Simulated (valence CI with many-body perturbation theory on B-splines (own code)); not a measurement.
The numbers below are computed, except where a source is named.
# From CI to CI+MBPT in Bk²⁴⁺

Method: valence CI with perturbative core correlation (CI+MBPT): five valence electrons over a frozen Dirac-Fock core [Xe] 4f14, a basis of 7 s, 7 p, 8 d, 6 f, 4 g, 1 h functions for each j, with the one-electron correlation potential Σ1 (screened to all orders), the two-electron term Σ2, the three-electron term Σ3, Breit, model QED; selected single and double excitations, second order for the rest (own B-spline code, finite nucleus).

No measured spectrum was set against this ion. As an estimate, terms of the open shell hold to 2 to 4 % of their energy, and close levels can change places. Only levels of the ground parity were solved; by the run's estimate the other parity begins above the list, which can be wrong where configurations are misplaced.

Each rung adds one term. CI alone is the Dirac-Coulomb CI over the frozen core; QED comes last and gives the full result, which names the levels. Energies are above (5d3/2^4 5d5/2) J=5/2 on the same rung, in cm⁻¹.

Levels are named by their leading jj configuration (3d3/2^4 stands for four electrons in 3d with j = 3/2), which in mixed levels can hold well under half, so a name can repeat and another be missing. Letters in brackets count levels of one name in rising energy.

| Level | CI alone |
| --- | --- |
| (5d3/2^3 5d5/2^2) J=5/2 [a] | 91608 |
| (5d3/2^3 5d5/2^2) J=7/2 [a] | 116990 |
| (5d3/2^3 5d5/2^2) J=3/2 [a] | 118558 |
| (5d3/2^3 5d5/2^2) J=11/2 | 123975 |
| (5d3/2^3 5d5/2^2) J=9/2 | 131547 |
| (5d3/2^3 5d5/2^2) J=5/2 [b] | 136403 |
| (5d3/2^3 5d5/2^2) J=1/2 | 141049 |
| (5d3/2^3 5d5/2^2) J=7/2 [b] | 146706 |
| (5d3/2^3 5d5/2^2) J=3/2 [b] | 174961 |
| (5d3/2^2 5d5/2^3) J=5/2 [a] | 206356 |
| (5d3/2^2 5d5/2^3) J=7/2 [a] | 224362 |
| (5d3/2^2 5d5/2^3) J=11/2 | 229619 |
| (5d3/2^2 5d5/2^3) J=9/2 [a] | 231698 |
| (5d3/2^2 5d5/2^3) J=1/2 [a] | 235670 |
| (5d3/2^2 5d5/2^3) J=13/2 | 243199 |
| (5d3/2^2 5d5/2^3) J=3/2 [a] | 239249 |

Question: What do these energies become with core correlation, Breit and QED?

Answer: (5d3/2^3 5d5/2^2) J=5/2 [a] 93125 (+1517); (5d3/2^3 5d5/2^2) J=7/2 [a] 116452 (-538); (5d3/2^3 5d5/2^2) J=3/2 [a] 119139 (+581); (5d3/2^3 5d5/2^2) J=11/2 122153 (-1822); (5d3/2^3 5d5/2^2) J=9/2 129830 (-1717); (5d3/2^3 5d5/2^2) J=5/2 [b] 135485 (-917); (5d3/2^3 5d5/2^2) J=1/2 140976 (-73); (5d3/2^3 5d5/2^2) J=7/2 [b] 144444 (-2262); (5d3/2^3 5d5/2^2) J=3/2 [b] 174926 (-35); (5d3/2^2 5d5/2^3) J=5/2 [a] 208644 (+2289); (5d3/2^2 5d5/2^3) J=7/2 [a] 224780 (+417); (5d3/2^2 5d5/2^3) J=11/2 228687 (-932); (5d3/2^2 5d5/2^3) J=9/2 [a] 231224 (-474); (5d3/2^2 5d5/2^3) J=1/2 [a] 236540 (+870); (5d3/2^2 5d5/2^3) J=13/2 240877 (-2322); (5d3/2^2 5d5/2^3) J=3/2 [a] 241686 (+2437).

Question: How does the ionisation energy move along the ladder, and which term matters most?

Answer: CI alone 649.18, + Σ1 651.26, + Σ2 653.45, + Σ3 653.49, + Breit 653.28, + QED 653.31 eV. The largest step is Σ2, 2.19 eV, with Σ1 about as large (2.09). NIST lists 652 ± 4 eV (theoretical).

Run time: the calculation behind this took 4.3 min of wall time on one thread of AMD EPYC 9R45 (Zen 5). The host was shared, so the time is rough.
